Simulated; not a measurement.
C$_{6}$H$_{13}$N$_{2}$, charge -1, singlet, geometry from GFN2-xTB (a state made from the parent by changing its charge) (a gas-phase anion, which may not be bound at this level); CCSD(T)/STO-3G.

The program was given this input:
Input:
```yaml
crystal:
  periodic: [false, false, false]
  atoms:
    - {symbol: C, position_ang: [2.76223431, -0.40271592, 0.32765510]}
    - {symbol: C, position_ang: [1.46936417, 0.40154621, -0.00781647]}
    - {symbol: N, position_ang: [1.33319060, 1.58300216, -0.20130324]}
    - {symbol: N, position_ang: [0.37591117, -0.68518629, -0.08243453]}
    - {symbol: C, position_ang: [-0.99701128, -0.23794214, -0.05375165]}
    - {symbol: C, position_ang: [-1.21478666, 0.67227941, -1.26352170]}
    - {symbol: C, position_ang: [-1.32027801, 0.56273240, 1.22606954]}
    - {symbol: C, position_ang: [-1.93163521, -1.46261756, -0.13204962]}
    - {symbol: H, position_ang: [2.73107323, -0.78207938, 1.35421029]}
    - {symbol: H, position_ang: [3.62710688, 0.25313712, 0.22812393]}
    - {symbol: H, position_ang: [2.87369900, -1.24958617, -0.35207147]}
    - {symbol: H, position_ang: [0.53728627, -1.35386587, 0.66846163]}
    - {symbol: H, position_ang: [-2.20792034, 1.12153472, -1.25154604]}
    - {symbol: H, position_ang: [-0.42921295, 1.43365436, -1.18845059]}
    - {symbol: H, position_ang: [-1.07995329, 0.11102370, -2.18585276]}
    - {symbol: H, position_ang: [-2.34325817, 0.94029435, 1.21570473]}
    - {symbol: H, position_ang: [-0.62069438, 1.39532471, 1.26224398]}
    - {symbol: H, position_ang: [-1.18253712, -0.05744392, 2.11372637]}
    - {symbol: H, position_ang: [-1.68886069, -2.05588190, -1.01184483]}
    - {symbol: H, position_ang: [-2.97321868, -1.14641250, -0.19592406]}
    - {symbol: H, position_ang: [-1.81454586, -2.09410448, 0.74987178]}
basis:
  gaussian:
    orbitals: STO-3G
total_charge: -1
magnetization: {spin_polarized: false}
correlation: {method: ccsd_t, electrons: outside_noble_gas}
accuracy: high
```

What the program printed (banner, timings and long lists left out):

```
Functional definition: HF
1293 factors; integrals over basis functions are off by at most 4.3e-9 eV
mean field evaluation 1: about -9224.1428 eV, gradient 4.6e1 eV
mean field evaluation 2: about -9224.7147 eV, gradient 4.6e1 eV
mean field evaluation 4: about -9232.0897 eV, gradient 4.5e0 eV
mean field evaluation 8: about -9232.2574 eV, gradient 1.8e-1 eV
mean field evaluation 16: about -9228.5793 eV, gradient 3.5e1 eV
mean field -9232.25757500 eV, -339.2792080324 hartree, gradient 1.9e-8 eV, S^2 0.000000; 0 other end points of the search recorded, 0 dependent functions left out
8 core orbitals not correlated
reference -9232.25757500 eV, -339.2792080324 hartree; 24, 24 occupied and 21, 21 virtual orbitals, 1293 factors
second order -11.29143347 eV of doubles, -0.00000000 eV of singles
cycle   1  -13.23351230 eV  change    -1.9e0 eV  update   1.2e-1
cycle   2  -14.19005152 eV  change   -9.6e-1 eV  update   4.5e-2
cycle   3  -14.34361143 eV  change   -1.5e-1 eV  update   1.6e-2
cycle   4  -14.35507895 eV  change   -1.1e-2 eV  update   5.5e-3
cycle   5  -14.35061720 eV  change    4.5e-3 eV  update   1.5e-3
cycle   6  -14.34870762 eV  change    1.9e-3 eV  update   5.7e-4
cycle   7  -14.34825361 eV  change    4.5e-4 eV  update   2.4e-4
cycle   8  -14.34823758 eV  change    1.6e-5 eV  update   9.6e-5
cycle   9  -14.34828061 eV  change   -4.3e-5 eV  update   3.8e-5
cycle  10  -14.34829363 eV  change   -1.3e-5 eV  update   1.9e-5
cycle  11  -14.34829469 eV  change   -1.1e-6 eV  update   9.5e-6
cycle  12  -14.34830072 eV  change   -6.0e-6 eV  update   3.8e-6
cycle  13  -14.34830053 eV  change    1.9e-7 eV  update   1.7e-6
cycle  14  -14.34830156 eV  change   -1.0e-6 eV  update   6.6e-7
cycle  15  -14.34830145 eV  change    1.1e-7 eV  update   2.3e-7
cycle  16  -14.34830144 eV  change    9.3e-9 eV  update   9.7e-8
cycle  17  -14.34830144 eV  change    5.1e-9 eV  update   5.1e-8
cycle  18  -14.34830139 eV  change    4.2e-8 eV  update   3.5e-8
cycle  19  -14.34830045 eV  change    9.4e-7 eV  update   1.7e-7
cycle  20  -14.34830027 eV  change    1.8e-7 eV  update   4.8e-8
cycle  21  -14.34830022 eV  change    5.9e-8 eV  update   1.8e-8
cycle  22  -14.34830020 eV  change    1.2e-8 eV  update   7.0e-9
cycle  23  -14.34830020 eV  change    2.8e-9 eV  update   2.4e-9
perturbative correction -0.18510237 eV, -0.0068023867 hartree
Total energy: -9246.79097758 eV, -339.8133007259 hartree
```
